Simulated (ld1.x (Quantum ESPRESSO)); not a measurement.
# plutonium (Pu): PAW pseudisation with PBEsol, scalar-relativistic reference atom.

Pu, PAW, made with ld1.x (Quantum ESPRESSO) 7.5 (PBEsol, scalar-relativistic). Core [Xe] 4f14 5d10, reference 5f6 6s2 6p6 6d1 7s1 7p0. Waves: 6s (bound): rcut 1.80, rcutus 2.00 bohr; 7s (bound): rcut 1.80, rcutus 2.00 bohr; 6p (bound): rcut 2.35, rcutus 2.65 bohr; 7p (bound, empty): rcut 2.35, rcutus 2.65 bohr; 6d (bound): rcut 3.15, rcutus 3.55 bohr; 6d channel at 3.4 Ry: rcut 3.15, rcutus 3.55 bohr; 5f (bound): rcut 1.35, rcutus 1.45 bohr; 5f channel at 4.7 Ry: rcut 1.35, rcutus 1.45 bohr. Local part: all-electron potential smoothed inside 3.15 bohr (lloc = -1). Core correction: Bessel-smoothed model core inside 1.35 bohr. Augmentation charge: BESSEL, radius 1.35 bohr.

Q: Estimate the cutoffs (Ry, on a coarse ladder) from which the occupation-weighted sum of valence levels, in a spherical-Bessel basis at the reference potential, stays within 10 and 1 mRy of its value at 400 Ry.

A: 70 Ry and 110 Ry.

Q: Does the potential have ghost states?

A: No extra level below or beside the all-electron valence levels (s, p, d, f tested).

Q: Is the overlap operator S = 1 + Σ q|β⟩⟨β| positive definite (Bessel basis up to 400 Ry)?

A: Yes: its lowest eigenvalue is 0.13 (p channel).

Q: Which valence shell sets the plane-wave cutoff?

A: 5f: its level needs 90 Ry to come within 1 mRy, against 15 Ry for 6s.

Test run stopped at test 1 of 7 (negative rho).

The run behind this took 2.7 s of wall time on one thread (processor not recorded).
